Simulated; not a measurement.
Results of a calculation; reference values are marked as such.
La VIII, 50 electrons, occupied as [Kr] 4d9 5s2 5p3 (not the ground configuration). Code: a radial shooting solver on a logarithmic mesh with Libxc functionals. Model: scalar-relativistic Kohn-Sham, r2SCAN, spin-polarised, spherical densities, finite nucleus; open shells are filled with parallel spins first (spin-orbit coupling, left out, can overturn this in heavy ions); meta-GGA in the generalised Kohn-Sham scheme; Fermi nuclear charge, rms radius 4.855 fm.

Unscreened Slater integrals over Kohn-Sham orbitals (hartree). They are taken over the spin-up orbitals.

F0(5p,5p): 0.57793
F2(5p,5p): 0.31669
F0(5p,5s): 0.60157
G1(5p,5s): 0.41239
F0(5p,4d): 0.70678
F2(5p,4d): 0.22581
G1(5p,4d): 0.066955
G3(5p,4d): 0.066291
F0(5p,4p): 0.71618
F2(5p,4p): 0.20928
G0(5p,4p): 0.043246
G2(5p,4p): 0.056717
F0(5s,5s): 0.62986
F0(5s,4d): 0.75877
G2(5s,4d): 0.089670
F0(5s,4p): 0.76980
G1(5s,4p): 0.063676
F0(4d,4d): 1.1991
F2(4d,4d): 0.61320
F4(4d,4d): 0.41124
F0(4d,4p): 1.2500
F2(4d,4p): 0.64389
G1(4d,4p): 0.81844
G3(4d,4p): 0.51290
F0(4p,4p): 1.3093
F2(4p,4p): 0.68952

Derived for the open shells (J is the average intra-shell exchange parameter used in DFT+U). 4d: Racah B = F2/49 - 5 F4/441 = 0.007852 hartree, C = 35 F4/441 = 0.03264 hartree, C/B = 4.16, F4/F2 = 0.671, J = (F2 + F4)/14 = 0.07317 hartree. 5p: J = F2/5 = 0.06334 hartree.

Time and hardware: the calculation behind this took 0.16 s (wall time) on one thread (processor not recorded).
